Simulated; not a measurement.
The numbers below are computed, except where a source is named.
Fl26+, configuration [Xe] 4f14 5d(3/2: 4, 5/2: 5) 5f(5/2: 6, 7/2: 3) 6s2 (not the ground configuration).

Level of theory: Dirac Kohn-Sham, relativistic LDA (MacDonald-Vosko exchange, VWN5 correlation), spin-unpolarised, spherical densities, finite nucleus; Fermi nuclear charge, rms radius 6.1 fm (estimated from 0.836 A^(1/3) + 0.57 fm) (a radial shooting solver on a logarithmic mesh with Libxc functionals).

Energy parts (eV):
part                       energy
total                 -1341230.06
kinetic                1944187.83
electron-nucleus      -3687498.17
Hartree                 416045.81
exchange-correlation    -13965.53

Orbitals (lengths in bohr, moments of r in powers of bohr):
orbital  occ.  eigenvalue (eV)       <r>       <r^4>
1s1/2       2        -199719.3  0.009552   5.697e-08
2s1/2       2        -41476.14   0.03912   6.733e-06
2p1/2       2        -40504.72   0.03018   3.457e-06
2p3/2       4        -28739.20   0.04385  0.00001095
3s1/2       2        -11652.16    0.1039   0.0002430
3p1/2       2        -11165.01   0.09577   0.0001940
3p3/2       4        -8304.264    0.1201   0.0004443
3d3/2       4        -7532.798    0.1021   0.0002651
3d5/2       6        -7050.947    0.1087   0.0003259
4s1/2       2        -3816.687    0.2225    0.004517
4p1/2       2        -3574.492    0.2176    0.004306
4p3/2       4        -2749.767    0.2616    0.008726
4d3/2       4        -2371.481    0.2523    0.008137
4d5/2       6        -2239.457    0.2637    0.009606
4f5/2       6        -1741.719    0.2421    0.007612
4f7/2       8        -1702.251    0.2475    0.008217
5s1/2       2        -1462.655    0.4338     0.06111
5p1/2       2        -1351.604    0.4385     0.06517
5p3/2       4        -1100.768    0.5169      0.1238
5d3/2       4        -935.7967    0.5357      0.1485
5d5/2       5        -898.3618    0.5563      0.1717
5f5/2       6        -696.1524    0.5935      0.2377
5f7/2       3        -686.6256    0.6030      0.2522
6s1/2       2        -712.7799    0.7901      0.6371

The highest occupied level is 5f7/2 at -686.63 eV. The electron density at the nucleus is 4.097e+07 e/bohr^3. The density falls to 0.001 e/bohr^3 at r = 1.62 bohr. Summed over all electrons, <r^2> = 12.66 bohr^2, which gives a Langevin (diamagnetic) susceptibility term of -10 x 10^-6 cm^3/mol.

Time and hardware: the calculation behind this took 0.17 s on one thread (processor not recorded).
